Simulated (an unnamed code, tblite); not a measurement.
Two members of one family (Series NiX2(NCMe)2), computed with the unnamed code in the gas phase; def2 core potentials for I, no spin–orbit coupling. HOMO and LUMO are taken over both spins. A negative affinity means that the extra electron isn't bound at that geometry and level; within about 0.2 eV of zero the sign isn't settled. Binding counts from free atoms in the multiplicity of their measured ground term, without zero-point energy. Singlets are spin-restricted. Sets without diffuse functions give affinities that are too small. The spins of the ions were chosen, not always searched. Names give formal oxidation states. A dash marks a value that wasn't run or was left out as unsound. The structures are stationary points that may keep the symmetry of their start. Remarks come from the PBE and PBE0 runs and from stability tests at other levels; not every state was tested. A HOMO above zero means that the electron is unbound at that level and held by the basis, or that self-interaction error raises the level; the energy of removing that electron tells which. HOMO above LUMO (over both spins in singlets and doublets, within one spin in higher multiplets; at PBE or PBE0), or a gap under 0.15 eV within one spin, warns that the state may not be the lowest or that an electron is smeared out.

First: NiI2(NCMe)2 (triplet, charge 0, r2SCAN-D4/def2-SVP geometry; oxidised ion quartet, reduced ion doublet).

```
atom   x (Å)   y (Å)   z (Å)
 Ni1   1.348   0.452   0.880
  I2   2.239  -1.452   2.285
  I3   1.983   2.867   0.490
  N4  -0.521   0.544   1.380
  C5  -1.577   0.672   1.841
  C6  -2.884   0.838   2.436
  H7  -2.861   1.679   3.147
  H8  -3.171  -0.077   2.975
  H9  -3.632   1.050   1.658
 N10   1.266  -0.298  -0.904
 C11   1.392  -0.735  -1.969
 C12   1.568  -1.279  -3.297
 H13   2.492  -1.876  -3.332
 H14   1.642  -0.463  -4.031
 H15   0.717  -1.925  -3.559
```

```csv
level,HOMO (eV),LUMO (eV),gap (eV),vertical IE (eV),vertical EA (eV),binding per atom (eV)
PBE-D4/def2-SVP,-4.51,-3.92,0.60,–,–,4.30
PBE-D4/def2-TZVP,-4.74,-4.19,0.55,7.06,1.69,–
r2SCAN-D4/def2-TZVP,-5.05,-3.73,1.33,7.30,1.43,4.09
PBE0-D4/def2-SVP,-5.73,-2.36,3.36,–,–,4.15
PBE0-D4/def2-TZVP,-5.89,-2.61,3.28,7.52,1.37,4.08
```

Metal–donor distances: 2 × I 2.53 Å, 2 × N 1.94 Å. The relaxed singlet lies at -0.50 eV (PBE-D4/def2-TZVP) to 1.10 eV (BHLYP-D4/def2-TZVP) from the triplet, so the order hangs on the level. Remarks: singlet lower at PBE, restricted singlet, untested (singlet), HOMO above zero (-1 doublet), gap within one spin near zero at PBE or PBE0 (-1 doublet).

Second: cis-NiMe2(NCMe)2 (singlet, charge 0, r2SCAN-D4/def2-SVP geometry).

```xyz
21

Ni   -0.657    0.350    0.477
C    -1.606   -0.051    2.107
H    -2.564   -0.540    1.847
H    -1.844    0.843    2.706
H    -1.026   -0.751    2.737
C    -1.805    1.895    0.361
H    -2.803    1.757    0.807
H    -1.931    2.201   -0.694
H    -1.310    2.726    0.900
N     0.231    0.883   -1.051
C     0.790    1.288   -1.991
C     1.475    1.824   -3.150
H     2.313    1.173   -3.444
H     1.873    2.827   -2.929
H     0.782    1.906   -4.003
N     0.335   -1.196    0.644
C     0.903   -2.208    0.769
C     1.578   -3.477    0.941
H     2.320   -3.637    0.143
H     0.850   -4.305    0.911
H     2.096   -3.509    1.911
```

Task: Estimate how these quantities change from the first to the second (second minus first).

Result: 
| level | Δ HOMO (eV) | Δ LUMO (eV) | Δ gap (eV) | Δ vertical IE (eV) | Δ vertical EA (eV) | Δ binding per atom (eV) |
| --- | --- | --- | --- | --- | --- | --- |
| PBE-D4/def2-SVP | 1.06 | 3.13 | 2.07 | – | – | 0.04 |
| PBE-D4/def2-TZVP | 1.05 | 3.25 | 2.19 | -0.42 | -2.83 | – |
| r2SCAN-D4/def2-TZVP | 1.35 | 2.97 | 1.62 | -1.05 | -2.72 | 0.05 |
| PBE0-D4/def2-SVP | 0.87 | 2.42 | 1.55 | – | – | 0.02 |
| PBE0-D4/def2-TZVP | 0.80 | 2.54 | 1.73 | -1.57 | -2.72 | 0.03 |

Metal–donor distances: 2 × C 1.93 Å, 2 × N 1.85 Å. The relaxed triplet lies at 0.80 eV (PBE0-D4/def2-TZVP) to 1.46 eV (PBE-D4/def2-TZVP) from the singlet. Remarks: restricted SCF unstable in HF, HOMO above zero (-1 doublet), gap within one spin near zero at PBE or PBE0 (-1 doublet).

Cost (wall time, on AMD EPYC 7R13): PBE-D4/def2-SVP single point in the unnamed code (2 runs, 15 to 21 atoms), 2.5 to 12 s each on 2 to 4 threads; PBE-D4/def2-TZVP single point in the unnamed code (8 runs, 15 to 21 atoms), 5 to 20 s each on 2 to 4 threads, plus one NVIDIA H100 GPU for 4 of the runs; r2SCAN-D4/def2-TZVP single point in the unnamed code (8 runs, 15 to 21 atoms), 5.5 to 56 s each on 2 to 4 threads, plus one NVIDIA H100 GPU for 4 of the runs; BHLYP-D4/def2-TZVP single point in the unnamed code (4 runs, 15 atoms), 3.7 to 34 s each on one NVIDIA H100 GPU, with 2 threads; PBE0-D4/def2-TZVP single point in the unnamed code (8 runs, 15 to 21 atoms), 6 to 72 s each on 2 to 4 threads, plus one NVIDIA H100 GPU for 4 of the runs; r2SCAN-D4/def2-SVP relaxation in the unnamed code (2 runs, 15 to 21 atoms), 35 to 59 s each on 2 to 4 threads, plus one NVIDIA H100 GPU for one of the runs. Each time covers all that its run computed. The hosts and some GPUs were shared with other jobs. The unnamed code was a development build.
